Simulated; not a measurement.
Values are calculated unless marked as measured or tabulated.
All-electron atom: As4+ in [Ar] 3d10 4s1 (the NIST ground configuration).

Level of theory: Dirac Kohn-Sham, PBE, spin-unpolarised, spherical densities, finite nucleus; Fermi nuclear charge, rms radius 4.0968 fm (a radial shooting solver on a logarithmic mesh with Libxc functionals).

Energy parts (Ry):
total: -4514.07703
kinetic: 4616.08573
electron-nucleus: -10788.99974
Hartree: 1823.65097
exchange-correlation: -164.81398

Orbitals (lengths in bohr, moments of r in powers of bohr):
orbital,occ.,eigenvalue (Ry),<r>,<1/r>,<r^4>
1s1/2,2,-864.8759,0.04549,33.47,0.00001999
2s1/2,2,-112.9467,0.2025,7.417,0.004066
2p1/2,2,-101.3132,0.1746,7.381,0.002835
2p3/2,4,-98.62478,0.1783,7.166,0.003039
3s1/2,2,-17.67689,0.5976,2.396,0.2711
3p1/2,2,-13.76390,0.6088,2.273,0.3245
3p3/2,4,-13.39381,0.6192,2.222,0.3470
3d3/2,4,-6.69045,0.6642,1.933,0.6744
3d5/2,6,-6.63603,0.6685,1.920,0.6914
4s1/2,1,-4.18707,1.676,0.7922,14.99

The highest occupied level is 4s1/2 at -56.968 eV. The electron density at the nucleus is 3.555e+04 e/bohr^3. The density falls to 0.001 e/bohr^3 at r = 2.84 bohr. Summed over all electrons, <r^2> = 12.56 bohr^2, which gives a Langevin (diamagnetic) susceptibility term of -9.94 x 10^-6 cm^3/mol. For comparison, the ionisation energy in NIST's Atomic Spectra Database is 62.8 eV (measured). In exact Kohn-Sham theory the highest level is minus the ionisation energy, but local and semilocal functionals leave it too shallow, through self-interaction and a potential that decays too fast; potentials with the right tail come closer.

Beside tabulated values, note that spin-unpolarised runs miss the spin-polarisation part of the exchange energy of open shells.

Timing: the calculation behind this took 0.08 s of wall time on one thread (processor not recorded).
